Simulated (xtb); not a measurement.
xtb input (GFN2-xTB):

```bash
xtb mol.xyz --gfn 2 --sp --chrg 0 --uhf 1
```
mol.xyz:
```
5

Zn    -0.35261563    -0.22042882    -0.28313080
C      1.09707615     0.68580963     0.88089131
H      1.62254981    -0.09468543     1.42965800
H      0.59808928     1.37333936     1.56262069
H      1.77537304     1.21935279     0.21629743
```

Output:

```
-----------------------------------------------------------
     |                   =====================                   |
     |                           x T B                           |
     |                   =====================                   |
     |                         S. Grimme                         |
     |          Mulliken Center for Theoretical Chemistry        |
     |                    University of Bonn                     |
      -----------------------------------------------------------

   xtb is free software: you can redistribute it and/or modify it under
   the terms of the GNU Lesser General Public License as published by
   the Free Software Foundation, either version 3 of the License, or
   (at your option) any later version.

   xtb is distributed in the hope that it will be useful,
   but WITHOUT ANY WARRANTY; without even the implied warranty of
   MERCHANTABILITY or FITNESS FOR A PARTICULAR PURPOSE.  See the
   GNU Lesser General Public License for more details.

   Cite this work as:
   * C. Bannwarth, E. Caldeweyher, S. Ehlert, A. Hansen, P. Pracht,
     J. Seibert, S. Spicher, S. Grimme, WIREs Comput. Mol. Sci., 2020, 11,
     e01493. DOI: 10.1002/wcms.1493

   for GFN2-xTB:
   * C. Bannwarth, S. Ehlert and S. Grimme., J. Chem. Theory Comput., 2019,
     15, 1652-1671. DOI: 10.1021/acs.jctc.8b01176
   for GFN1-xTB:
   * S. Grimme, C. Bannwarth, P. Shushkov, J. Chem. Theory Comput., 2017,
     13, 1989-2009. DOI: 10.1021/acs.jctc.7b00118
   for GFN0-xTB:
   * P. Pracht, E. Caldeweyher, S. Ehlert, S. Grimme, ChemRxiv, 2019, preprint.
     DOI: 10.26434/chemrxiv.8326202.v1
   for GFN-FF:
   * S. Spicher and S. Grimme, Angew. Chem. Int. Ed., 2020, 59, 15665-15673.
     DOI: 10.1002/anie.202004239

   for ALPB and GBSA implicit solvation:
   * S. Ehlert, M. Stahn, S. Spicher, S. Grimme, J. Chem. Theory Comput.,
     2021, 17, 4250-4261. DOI: 10.1021/acs.jctc.1c00471

   for ddCOSMO and CPCM-X implicit solvation:
   * M. Stahn, S. Ehlert, S. Grimme, J. Phys. Chem. A,
     2023, XX, XXXX-XXXX. DOI: 10.1021/acs.jpca.3c04382

   for DFT-D4:
   * E. Caldeweyher, C. Bannwarth and S. Grimme, J. Chem. Phys., 2017,
     147, 034112. DOI: 10.1063/1.4993215
   * E. Caldeweyher, S. Ehlert, A. Hansen, H. Neugebauer, S. Spicher,
     C. Bannwarth and S. Grimme, J. Chem. Phys., 2019, 150, 154122.
     DOI: 10.1063/1.5090222
   * E. Caldeweyher, J.-M. Mewes, S. Ehlert and S. Grimme, Phys. Chem. Chem. Phys.
     2020, 22, 8499-8512. DOI: 10.1039/D0CP00502A

   for sTDA-xTB:
   * S. Grimme and C. Bannwarth, J. Chem. Phys., 2016, 145, 054103.
     DOI: 10.1063/1.4959605

   in the mass-spec context:
   * V. Asgeirsson, C. Bauer and S. Grimme, Chem. Sci., 2017, 8, 4879.
     DOI: 10.1039/c7sc00601b
   * J. Koopman and S. Grimme, ACS Omega 2019, 4, 12, 15120-15133.
     DOI: 10.1021/acsomega.9b02011

   for metadynamics refer to:
   * S. Grimme, J. Chem. Theory Comput., 2019, 155, 2847-2862
     DOI: 10.1021/acs.jctc.9b00143

   for SPH calculations refer to:
   * S. Spicher and S. Grimme, J. Chem. Theory Comput., 2021, 17, 1701-1714
     DOI: 10.1021/acs.jctc.0c01306

   for ONIOM refer to:
   * C. Plett, A. Katbashev, S. Ehlert, S. Grimme, M. Bursch,
     Phys. Chem. Chem. Phys., 2023, 25, 17860-17868. DOI: 10.1039/D3CP02178E

   for DIPRO refer to:
   * J. Kohn, N. Gildemeister, S. Grimme, D. Fazzi, A. Hansen,
     J. Chem. Phys., 2023, just accepted.

   for PTB refer to:
   * S. Grimme, M. Mueller, A. Hansen, J. Chem. Phys., 2023, 158, 124111.
     DOI: 10.1063/5.0137838

   with help from (in alphabetical order)
   P. Atkinson, C. Bannwarth, F. Bohle, G. Brandenburg, E. Caldeweyher
   M. Checinski, S. Dohm, S. Ehlert, S. Ehrlich, I. Gerasimov, C. Hölzer
   A. Katbashev, J. Kohn, J. Koopman, C. Lavigne, S. Lehtola, F. März, M. Müller,
   F. Musil, H. Neugebauer, J. Pisarek, C. Plett, P. Pracht, F. Pultar,
   J. Seibert, P. Shushkov, S. Spicher, M. Stahn, M. Steiner, T. Strunk,
   J. Stückrath, T. Rose, and J. Unsleber

   ID    Z sym.   atoms
    1   30 Zn     1
    2    6 C      2
    3    1 H      3-5

           -------------------------------------------------
          |                Calculation Setup                |
           -------------------------------------------------

           -------------------------------------------------
          |                 G F N 2 - x T B                 |
           -------------------------------------------------

        Reference                      10.1021/acs.jctc.8b01176
      * Hamiltonian:
        H0-scaling (s, p, d)           1.850000    2.230000    2.230000
        zeta-weighting                 0.500000
      * Dispersion:
        s8                             2.700000
        a1                             0.520000
        a2                             5.000000
        s9                             5.000000
      * Repulsion:
        kExp                           1.500000    1.000000
        rExp                           1.000000
      * Coulomb:
        alpha                          2.000000
        third order                    shell-resolved
        anisotropic                    true
        a3                             3.000000
        a5                             4.000000
        cn-shift                       1.200000
        cn-exp                         4.000000
        max-rad                        5.000000

          ...................................................
          :                      SETUP                      :
          :.................................................:
          :  # basis functions                  11          :
          :  # atomic orbitals                  11          :
          :  # shells                            7          :
          :  # electrons                         9          :
          :  max. iterations                   250          :
          :  Hamiltonian                  GFN2-xTB          :
          :  restarted?                      false          :
          :  GBSA solvation                  false          :
          :  PC potential                    false          :
          :  electronic temp.          300.0000000     K    :
          :  accuracy                    1.0000000          :
          :  -> integral cutoff          0.2500000E+02      :
          :  -> integral neglect         0.1000000E-07      :
          :  -> SCF convergence          0.1000000E-05 Eh   :
          :  -> wf. convergence          0.1000000E-03 e    :
          :  Broyden damping             0.4000000          :
          :  net charge                          0          :
          :  unpaired electrons                  1          :
          ...................................................

 iter      E             dE          RMSdq      gap      omega  full diag
   1     -4.1255368 -0.412554E+01  0.978E+00    3.93       0.0  T
   2     -4.1367752 -0.112384E-01  0.311E+00    5.58       1.0  T
   3     -4.1640952 -0.273199E-01  0.434E+00    4.63       1.0  T
   4     -4.1960556 -0.319604E-01  0.260E-01    5.38       1.0  T
   5     -4.1961310 -0.754194E-04  0.823E-02    5.40       1.0  T
   6     -4.1961345 -0.351732E-05  0.431E-02    5.39       1.0  T
   7     -4.1961347 -0.207438E-06  0.119E-02    5.40       3.7  T
   8     -4.1961349 -0.204995E-06  0.910E-03    5.39       4.9  T
   9     -4.1961354 -0.519679E-06  0.700E-04    5.39      63.9  T
  10     -4.1961354  0.333111E-10  0.273E-04    5.39     163.8  T

   *** convergence criteria satisfied after 10 iterations ***

         #    Occupation            Energy/Eh            Energy/eV
      -------------------------------------------------------------
         1        2.0000           -0.5480274             -14.9126
         2        2.0000           -0.4453737             -12.1192
         3        2.0000           -0.4453737             -12.1192
         4        2.0000           -0.3916798             -10.6581
         5        1.0000           -0.2706895              -7.3658 (HOMO)
         6                         -0.0724521              -1.9715 (LUMO)
         7                         -0.0724521              -1.9715
         8                          0.1183919               3.2216
         9                          0.2484346               6.7603
        10                          0.2484346               6.7603
        11                          0.3410196               9.2796
      -------------------------------------------------------------
                  HL-Gap            0.1982374 Eh            5.3943 eV
             Fermi-level           -0.2513777 Eh           -6.8403 eV

 SCC (total)                   0 d,  0 h,  0 min,  0.002 sec
 SCC setup                      ...        0 min,  0.000 sec (  3.718%)
 Dispersion                     ...        0 min,  0.000 sec (  1.126%)
 classical contributions        ...        0 min,  0.000 sec (  0.728%)
 integral evaluation            ...        0 min,  0.000 sec (  9.846%)
 iterations                     ...        0 min,  0.001 sec ( 57.724%)
 molecular gradient             ...        0 min,  0.000 sec ( 20.737%)
 printout                       ...        0 min,  0.000 sec (  5.562%)

         :::::::::::::::::::::::::::::::::::::::::::::::::::::
         ::                     SUMMARY                     ::
         :::::::::::::::::::::::::::::::::::::::::::::::::::::
         :: total energy              -4.142985748749 Eh    ::
         :: gradient norm              0.020275801074 Eh/a0 ::
         :: HOMO-LUMO gap              5.394313384846 eV    ::
         ::.................................................::
         :: SCC energy                -4.196135395859 Eh    ::
         :: -> isotropic ES            0.016485227129 Eh    ::
         :: -> anisotropic ES          0.001210319233 Eh    ::
         :: -> anisotropic XC          0.003154237434 Eh    ::
         :: -> dispersion             -0.001765098064 Eh    ::
         :: repulsion energy           0.053149647110 Eh    ::
         :: add. restraining           0.000000000000 Eh    ::
         :: total charge              -0.000000000000 e     ::
         :::::::::::::::::::::::::::::::::::::::::::::::::::::

           -------------------------------------------------
          |                Property Printout                |
           -------------------------------------------------

    * Orbital Energies and Occupations

         #    Occupation            Energy/Eh            Energy/eV
      -------------------------------------------------------------
         1        2.0000           -0.5480274             -14.9126
         2        2.0000           -0.4453737             -12.1192
         3        2.0000           -0.4453737             -12.1192
         4        2.0000           -0.3916798             -10.6581
         5        1.0000           -0.2706895              -7.3658 (HOMO)
         6                         -0.0724521              -1.9715 (LUMO)
         7                         -0.0724521              -1.9715
         8                          0.1183919               3.2216
         9                          0.2484346               6.7603
        10                          0.2484346               6.7603
        11                          0.3410196               9.2796
      -------------------------------------------------------------
                  HL-Gap            0.1982374 Eh            5.3943 eV
             Fermi-level           -0.2513777 Eh           -6.8403 eV

     #   Z          covCN         q      C6AA      α(0)
     1  30 Zn       0.813     0.172   285.539    39.775
     2   6 C        3.587    -0.215    25.579     7.333
     3   1 H        0.925     0.015     2.818     2.625
     4   1 H        0.925     0.015     2.818     2.625
     5   1 H        0.925     0.015     2.818     2.625
Note: The following floating-point exceptions are signalling: IEEE_DENORMAL
normal termination of xtb

 Mol. C6AA /au·bohr⁶  :        702.607442
 Mol. C8AA /au·bohr⁸  :      36557.911164
 Mol. α(0) /au        :         54.983307

Wiberg/Mayer (AO) data.
largest (>0.10) Wiberg bond orders for each atom

 ---------------------------------------------------------------------------
     #   Z sym  total        # sym  WBO       # sym  WBO       # sym  WBO
 ---------------------------------------------------------------------------
     1  30 Zn   0.871 --     2 C    0.780
     2   6 C    3.689 --     4 H    0.970     3 H    0.970     5 H    0.970
                             1 Zn   0.780
     3   1 H    1.000 --     2 C    0.970
     4   1 H    1.000 --     2 C    0.970
     5   1 H    1.000 --     2 C    0.970
 ---------------------------------------------------------------------------

Topologies differ in total number of bonds
Writing topology from bond orders to xtbtopo.mol

molecular dipole:
                 x           y           z       tot (Debye)
 q only:       -0.451      -0.282      -0.362
   full:       -0.119      -0.075      -0.096       0.433
molecular quadrupole (traceless):
                xx          xy          yy          xz          yz          zz
 q only:       -0.296      -0.576       0.265      -0.740      -0.462       0.031
  q+dip:       -0.281      -0.545       0.251      -0.701      -0.438       0.029
   full:       -0.594      -1.156       0.532      -1.484      -0.928       0.062

           -------------------------------------------------
          | TOTAL ENERGY               -4.142985748749 Eh   |
          | GRADIENT NORM               0.020275801074 Eh/α |
          | HOMO-LUMO GAP               5.394313384846 eV   |
           -------------------------------------------------

------------------------------------------------------------------------
------------------------------------------------------------------------
 total:
 SCF:
```
